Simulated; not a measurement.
Input (CCSD(T)/def2-QZVPPD): A basis named .json is the Basis Set Exchange file of that set.

Input:
```yaml
crystal:
  periodic: [false, false, false]
  atoms:
    - {symbol: W, position_ang: [0.00000000, 0.00000000, 0.00000000]}
basis:
  gaussian:
    orbitals: def2-QZVPPD.json
total_charge: 1
magnetization: {spin_polarized: true, initial_magnetization: 5}
correlation: {method: ccsd_t, electrons: outside_noble_gas}
scf: {lower_state_search: full}
```

Output:

```
Functional definition: HF
integrals: 0.10 GiB planned
502 factors; integrals over basis functions are off by at most 1.3e-4 eV
mean field: 0.13 GiB planned
mean field evaluation 1: about -1798.3696 eV, gradient 1.2e1 eV
mean field evaluation 2: about -1798.3746 eV, gradient 1.2e1 eV
mean field evaluation 4: about -1798.7778 eV, gradient 5.5e-1 eV
mean field evaluation 8: about -1798.7794 eV, gradient 2.7e-4 eV
mean field evaluation 16: about -1798.7795 eV, gradient 1.7e-1 eV
mean field evaluation 32: about -1798.7805 eV, gradient 2.3e-7 eV
mean field evaluation 64: about -1798.7791 eV, gradient 3.4e-1 eV
mean field evaluation 96: about -1798.7805 eV, gradient 3.4e-3 eV
mean field evaluation 128: about -1798.0276 eV, gradient 1.1e1 eV
mean field evaluation 160: about -1798.7792 eV, gradient 8.6e-2 eV
mean field evaluation 192: about -1798.7780 eV, gradient 4.1e-1 eV
mean field evaluation 224: about -1798.7805 eV, gradient 9.4e-5 eV
mean field evaluation 256: about -1798.2692 eV, gradient 1.3e0 eV
mean field evaluation 288: about -1798.7805 eV, gradient 7.0e-4 eV
mean field evaluation 320: about -1798.7743 eV, gradient 1.5e0 eV
mean field evaluation 352: about -1798.7805 eV, gradient 6.4e-9 eV
mean field evaluation 384: about -1798.2216 eV, gradient 4.3e0 eV
mean field evaluation 416: about -1798.7783 eV, gradient 5.5e-1 eV
mean field evaluation 448: about -1798.7798 eV, gradient 5.2e-2 eV
mean field evaluation 480: about -1798.7708 eV, gradient 9.9e-1 eV
mean field evaluation 512: about -1798.7797 eV, gradient 5.0e-3 eV
mean field evaluation 544: about -1798.7635 eV, gradient 2.3e0 eV
mean field -1798.78053039 eV, -66.1039652345 hartree, gradient 6.4e-9 eV, S^2 8.755106; 22 other end points of the search recorded, 0 dependent functions left out
determinant -1798.78053039 eV, -66.1039652345 hartree, with singles and doubles -1800.37088744 eV, -66.1624097780 hartree
determinant -1798.77941096 eV, -66.1039240964 hartree, with singles and doubles -1800.36839591 eV, -66.1623182162 hartree
determinant -1798.28325971 eV, -66.0856908740 hartree, with singles and doubles -1800.00278701 eV, -66.1488823368 hartree
determinant -1798.78053039 eV, -66.1039652345 hartree, with singles and doubles -1800.35731919 eV, -66.1619111542 hartree
determinant -1798.77941096 eV, -66.1039240964 hartree, with singles and doubles -1800.35517817 eV, -66.1618324732 hartree
determinant -1798.28325971 eV, -66.0856908740 hartree, with singles and doubles -1799.97767352 eV, -66.1479594331 hartree
4 core orbitals not correlated
reference -1798.78053039 eV, -66.1039652345 hartree; 5, 0 occupied and 75, 80 virtual orbitals, 502 factors
second order -1.38359914 eV of doubles, -0.00000000 eV of singles
coupled cluster: 0.27 GiB planned
cycle   1  -1.57678881 eV  change   -1.2e-8 eV  update   3.4e-6
perturbative correction -0.03119614 eV, -0.0011464371 hartree
Total energy: -1800.38851534 eV, -66.1630575917 hartree
```
